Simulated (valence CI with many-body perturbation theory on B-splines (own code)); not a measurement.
## E1 transitions of Lv⁸⁵⁺

Level of theory: configuration interaction combined with many-body perturbation theory (CI+MBPT): three valence electrons over a frozen Dirac-Fock core [Ar] 3d10, radial functions for each j: 11 s, 11 p, 10 d, 8 f, 5 g, 2 h, with the one-electron correlation potential Σ1, the two-electron term Σ2, the three-electron term Σ3, Breit, model QED; selected CI, second order for the rest, scaled by the run's own slope (own B-spline code, finite nucleus).

No measured spectrum was set against this ion. As an estimate, large intervals hold to a few tenths of a per cent, small ones and those within an open d or f shell to about a per cent. The list stops below the first excitations out of the core. The start configuration was taken from a lighter ion of the sequence.

Lines 201 to 250 of 545 in falling wavelength, among levels below 3422.7 eV, chosen from the strongest by gf and those to the six lowest levels. Wavelengths and rates use the calculated energies. Electric multipoles are in the length gauge with retardation, E1 and E2 with the static RPA response of the core. Weak lines are less certain than strong ones. Lines between different terms over intervals too small for the method are left out, as are lines whose strength nearly cancels. The highest levels of a list are the least certain.

Levels are named by their leading jj configuration (3d3/2^4 stands for four electrons in 3d with j = 3/2), which in mixed levels can hold well under half, so a name can repeat and another be missing. Letters in brackets count levels of one name in rising energy.

| λ vac (Å) | Upper | Lower | A (s⁻¹) | S (a.u.) |
| --- | --- | --- | --- | --- |
| 31.86 | (4s 4p1/2 4f7/2) J=7/2 [a] | (4s 4p1/2 4d5/2) J=5/2 [a] | 7.85e+11 | 1.00e-01 |
| 31.79 | (4s 4p1/2 4f7/2) J=9/2 | (4s 4p1/2 4d5/2) J=7/2 | 6.69e+11 | 1.06e-01 |
| 31.49 | (4p1/2 4p3/2 4d5/2) J=3/2 [a] | (4s 4p3/2 4d3/2) J=1/2 [b] | 1.73e+09 | 1.06e-04 |
| 31.41 | (4s 4p1/2 4f7/2) J=7/2 [b] | (4s 4p1/2 4d5/2) J=7/2 | 9.84e+10 | 1.20e-02 |
| 31.37 | (4s 4p1/2 4d5/2) J=5/2 [a] | (4s^2 4d3/2) J=3/2 | 1.51e+09 | 1.38e-04 |
| 31.20 | (4p1/2 4p3/2 4d5/2) J=3/2 [a] | (4s 4p3/2 4d3/2) J=5/2 [b] | 9.33e+08 | 5.59e-05 |
| 31.18 | (4s 4p1/2 4f7/2) J=5/2 | (4s 4p1/2 4d5/2) J=7/2 | 8.38e+09 | 7.52e-04 |
| 31.01 | (4p1/2 4p3/2 4d5/2) J=5/2 [a] | (4s 4p3/2 4d3/2) J=5/2 [b] | 7.55e+08 | 6.67e-05 |
| 30.57 | (4p1/2 4p3/2 4d5/2) J=5/2 [a] | (4s 4p3/2 4d3/2) J=3/2 [b] | 2.11e+09 | 1.78e-04 |
| 30.31 | (4s 4p1/2 4f7/2) J=7/2 [b] | (4s 4p1/2 4d5/2) J=5/2 [a] | 8.98e+09 | 9.87e-04 |
| 30.10 | (4s 4p1/2 4f7/2) J=5/2 | (4s 4p1/2 4d5/2) J=5/2 [a] | 2.27e+10 | 1.83e-03 |
| 30.01 | (4p1/2 4p3/2 4d5/2) J=7/2 [a] | (4s 4p3/2 4d3/2) J=7/2 | 2.74e+09 | 2.92e-04 |
| 29.83 | (4p1/2 4p3/2 4d5/2) J=5/2 [b] | (4s 4p3/2 4d3/2) J=5/2 [b] | 1.32e+09 | 1.04e-04 |
| 29.73 | (4p1/2 4p3/2 4d5/2) J=7/2 [b] | (4s 4p3/2 4d3/2) J=5/2 [b] | 1.41e+09 | 1.46e-04 |
| 29.62 | (4p1/2 4p3/2 4d5/2) J=9/2 | (4s 4p3/2 4d3/2) J=7/2 | 3.86e+09 | 4.94e-04 |
| 29.52 | (4s 4p1/2 4d5/2) J=5/2 [b] | (4s^2 4d3/2) J=3/2 | 9.65e+09 | 7.35e-04 |
| 29.49 | (4p1/2 4p3/2 4d5/2) J=3/2 [b] | (4s 4p3/2 4d3/2) J=1/2 [b] | 1.40e+09 | 7.08e-05 |
| 29.48 | (4p1/2 4p3/2 4d5/2) J=1/2 | (4s 4p3/2 4d3/2) J=1/2 [b] | 1.83e+09 | 4.62e-05 |
| 29.48 | (4p1/2 4p3/2 4d5/2) J=7/2 [a] | (4s 4p3/2 4d3/2) J=5/2 [a] | 9.98e+08 | 1.01e-04 |
| 29.42 | (4p1/2 4p3/2 4d5/2) J=5/2 [b] | (4s 4p3/2 4d3/2) J=3/2 [b] | 1.20e+09 | 9.02e-05 |
| 29.34 | (4s 4p1/2 4d5/2) J=3/2 | (4s^2 4d3/2) J=3/2 | 1.36e+10 | 6.76e-04 |
| 29.34 | (4p1/2^2 4d5/2) J=5/2 | (4s 4p1/2 4d3/2) J=3/2 [b] | 7.06e+09 | 5.28e-04 |
| 28.84 | (4p1/2 4p3/2 4d5/2) J=3/2 [b] | (4s 4p3/2 4d3/2) J=3/2 [b] | 4.75e+09 | 2.25e-04 |
| 28.83 | (4p1/2 4p3/2 4d5/2) J=1/2 | (4s 4p3/2 4d3/2) J=3/2 [b] | 6.00e+09 | 1.42e-04 |
| 28.64 | (4p1/2 4p3/2 4d5/2) J=3/2 [a] | (4s 4p3/2 4d3/2) J=5/2 [a] | 2.45e+09 | 1.14e-04 |
| 28.49 | (4p1/2 4p3/2 4d5/2) J=5/2 [a] | (4s 4p3/2 4d3/2) J=5/2 [a] | 3.98e+09 | 2.72e-04 |
| 27.95 | (4p1/2 4p3/2 4d5/2) J=5/2 [b] | (4s 4p3/2 4d3/2) J=7/2 | 1.34e+09 | 8.65e-05 |
| 27.87 | (4p1/2 4p3/2 4d5/2) J=7/2 [b] | (4s 4p3/2 4d3/2) J=7/2 | 4.22e+09 | 3.60e-04 |
| 27.48 | (4p1/2 4p3/2 4d5/2) J=5/2 [b] | (4s 4p3/2 4d3/2) J=5/2 [a] | 1.47e+09 | 9.02e-05 |
| 27.42 | (4p1/2^2 4d5/2) J=5/2 | (4s 4p1/2 4d3/2) J=5/2 | 1.64e+09 | 1.00e-04 |
| 27.40 | (4p1/2 4p3/2 4d5/2) J=7/2 [b] | (4s 4p3/2 4d3/2) J=5/2 [a] | 6.87e+09 | 5.58e-04 |
| 27.39 | (4p1/2 4p3/2 4d5/2) J=5/2 [b] | (4s 4p3/2 4d3/2) J=3/2 [a] | 1.50e+09 | 9.15e-05 |
| 26.41 | (4p1/2^2 4d5/2) J=5/2 | (4s 4p1/2 4d3/2) J=3/2 [a] | 8.07e+09 | 4.41e-04 |
| 26.04 | (4s 4p3/2 4f5/2) J=7/2 | (4s 4p3/2 4d3/2) J=5/2 [b] | 2.09e+10 | 1.46e-03 |
| 25.47 | (4s 4p3/2 4d5/2) J=5/2 [a] | (4s 4p3/2^2) J=3/2 | 9.02e+09 | 4.41e-04 |
| 25.23 | (4s 4p1/2 4f5/2) J=5/2 [a] | (4s 4p1/2 4d3/2) J=3/2 [b] | 5.34e+10 | 2.54e-03 |
| 25.21 | (4s 4p1/2 4d5/2) J=5/2 [a] | (4s 4p1/2 4p3/2) J=3/2 [b] | 2.95e+10 | 1.40e-03 |
| 24.87 | (4s 4p3/2 4d5/2) J=3/2 [a] | (4s 4p3/2^2) J=3/2 | 1.14e+12 | 3.45e-02 |
| 24.63 | (4s 4p3/2 4d5/2) J=3/2 [a] | (4s 4p3/2^2) J=1/2 | 3.32e+11 | 9.80e-03 |
| 24.60 | (4s 4p3/2 4f5/2) J=7/2 | (4s 4p3/2 4d3/2) J=7/2 | 5.01e+11 | 2.94e-02 |
| 24.29 | (4p1/2 4p3/2 4d5/2) J=3/2 [a] | (4p1/2 4p3/2^2) J=5/2 | 2.03e+11 | 5.75e-03 |
| 24.23 | (4s 4p3/2 4f5/2) J=7/2 | (4s 4p3/2 4d3/2) J=5/2 [a] | 2.94e+10 | 1.65e-03 |
| 24.22 | (4s 4p1/2 4d5/2) J=5/2 [a] | (4s 4p1/2 4p3/2) J=5/2 | 7.62e+10 | 3.21e-03 |
| 24.17 | (4p1/2 4p3/2 4d5/2) J=5/2 [a] | (4p1/2 4p3/2^2) J=5/2 | 1.43e+12 | 6.00e-02 |
| 24.16 | (4p1/2 4p3/2 4d5/2) J=3/2 [a] | (4p1/2 4p3/2^2) J=3/2 | 1.51e+12 | 4.20e-02 |
| 24.05 | (4p1/2 4p3/2 4d5/2) J=5/2 [a] | (4p1/2 4p3/2^2) J=3/2 | 1.62e+11 | 6.68e-03 |
| 24.04 | (4s 4p1/2 4f5/2) J=5/2 [b] | (4s 4p1/2 4d3/2) J=3/2 [b] | 1.34e+12 | 5.53e-02 |
| 24.03 | (4s 4p1/2 4d5/2) J=3/2 | (4s 4p1/2 4p3/2) J=1/2 | 2.10e+12 | 5.76e-02 |
| 24.01 | (4s 4p1/2 4f5/2) J=3/2 | (4s 4p1/2 4d3/2) J=3/2 [b] | 3.73e+11 | 1.02e-02 |
| 24.00 | (4s 4p1/2 4d5/2) J=5/2 [b] | (4s 4p1/2 4p3/2) J=3/2 [b] | 2.13e+12 | 8.73e-02 |

The run behind this took 1.9 min of wall time on one thread of Arm Neoverse N1. The host was shared with other jobs, which can slow a run.
